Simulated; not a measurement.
Neutral cadmium, configuration [Ar] 3d10 4s2 4p5.5 4d10 5s2 5p0.5 (fractional occupations, a model configuration).

Calculated with a radial shooting solver on a logarithmic mesh with Libxc functionals: Dirac Kohn-Sham, PBE, spin-unpolarised, spherical densities, point nucleus; open shells fill j = l - 1/2 first.

Energy parts (eV):
total: -152243.216
kinetic: 159651.669
electron-nucleus: -369207.733
Hartree: 61515.678
exchange-correlation: -4202.829

Orbitals (lengths in bohr, moments of r in powers of bohr; <r^-3> diverges for s and p1/2; r(90%) holds 90 % of the orbital's charge):
orbital  occ.  eigenvalue (eV)  r(90%)      <r>  <r^-3>  small-component weight
1s1/2       2        -26514.83  0.0546  0.03040       -                3.10e-02
2s1/2       2        -3939.278   0.203   0.1313       -                6.51e-03
2p1/2       2        -3667.528   0.182   0.1112       -                6.53e-03
2p3/2       4        -3475.046   0.189   0.1164    3751                6.25e-03
3s1/2       2        -737.9493   0.527   0.3580       -                1.85e-03
3p1/2       2        -629.0535   0.526   0.3494       -                1.79e-03
3p3/2       4        -594.6748   0.542   0.3604   681.8                1.72e-03
3d3/2       4        -402.0117   0.526   0.3326   105.6                1.60e-03
3d5/2       6        -395.0258   0.531   0.3361   99.10                1.58e-03
4s1/2       2        -109.7392    1.27   0.8766       -                4.80e-04
4p1/2       2         -74.7211    1.38   0.9349       -                4.22e-04
4p3/2     3.5         -68.8361    1.43   0.9653   116.6                4.00e-04
4d3/2       4         -15.3092    1.97    1.242   11.36                2.54e-04
4d5/2       6         -14.5788    2.00    1.260   10.52                2.47e-04
5s1/2       2          -6.8712    4.18    2.767       -                5.07e-05
5p1/2     0.5          -2.0186    6.36    3.995       -                2.32e-05
5p3/2       0          -1.7925    6.71    4.208   4.361                2.07e-05

The highest occupied level is 5p1/2 at -2.019 eV. Summed over all electrons, <r^2> = 56.38 bohr^2, which gives a Langevin (diamagnetic) susceptibility term of -44.7 x 10^-6 cm^3/mol. The density falls to 0.001 e/bohr^3 at r = 4.53 bohr.

The calculation behind this took 0.2 s of wall time on one thread (processor not recorded).
